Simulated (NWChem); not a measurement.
# GaNH₆O; SMILES of its parts N.[GaH2][OH]

```xyz
9

Ga    -0.4435     0.2970     0.0071
H     -1.1596     0.3565     1.4183
H     -1.1716     0.4578    -1.3966
O      1.3420     0.8185     0.0584
H      1.5686     1.4559    -0.6404
N      0.3137    -1.7181    -0.0065
H      0.1312    -2.2929    -0.8385
H      0.1448    -2.2881     0.8319
H      1.3046    -1.4174    -0.0174
```
Atoms are numbered in this order, from 1.

Computed with NWChem. Structure relaxed at the PBE-D3(BJ)/def2-SVP level. LC-ωPBE (HJS hole) with def2-SVP; x = 1 − exp(−ω/0.25 bohr⁻¹) is a scale chosen for this fit.

```csv
row,x,−ε(HOMO) (eV)
ω = 0.05,0.181,6.19
ω = 0.10,0.330,6.91
ω = 0.30,0.699,withheld
ω = 0.35,0.753,9.47
```

Question: Fit a straight line of the last column on the one before it, predict the withheld value, and compare with the run.

Answer: 
1. Means of the 3 shown rows: x = 0.4213, y = 7.523. Slope Σ(x − x̄)(y − ȳ)/Σ(x − x̄)² = 1.022/0.1761 = 5.804; intercept 5.078.
2. The shown rows scatter about the line by 0.061 (root mean square); the largest residual is -0.08, at ω = 0.10.
3. At x = 0.699 (ω = 0.30; inside the shown range) the line gives 9.13.
4. The run gives 9.09, -0.04 from the line, 0.7 times the scatter.
